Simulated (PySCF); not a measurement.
Constitutional and geometric isomers with formula H4B2N2. Gas-phase values, no solvent. One relaxed conformer stands for each flexible species; it need not be the lowest. Strings in code marks are SMILES.

The brightest of the four lowest singlets (TDA) from two functionals at the same geometries (PBE0-D4/def2-TZVP), both in PySCF: PBE-D3(BJ)/def2-TZVP and B3LYP-D3(BJ)/def2-TZVP. B3LYP has the VWN-RPA correlation part, as in Gaussian. Excitations are Tamm–Dancoff values on a coarser integration grid. The brightest of the four need not be the same state in both functionals. The basis has no diffuse functions, so Rydberg states are missing or too high.

| species | B3LYP-D3(BJ)/def2-TZVP (eV) |
|---|---|
| `B=NBN` | 6.25 |
| `BNB=N` | 6.07 |
| `B(N)B=N` | 5.97 |

### Question
What does PBE-D3(BJ)/def2-TZVP give for each?

### Answer

- `B=NBN`: 6.98
- `BNB=N`: 5.36
- `B(N)B=N`: 5.61
Over these rows, drawn at random from the members with no instability flagged (it was tested for open shells, ions and some series alone), PBE minus B3LYP-D3(BJ): mean -0.11 eV, from -0.71 eV to +0.73 eV. The rise for `B=NBN` is no shift of one state: the brightest is the second singlet in B3LYP and the fourth in PBE, while each of the four lowest singlets, taken in order, lies lower in PBE. The mean mixes this switch with true shifts.
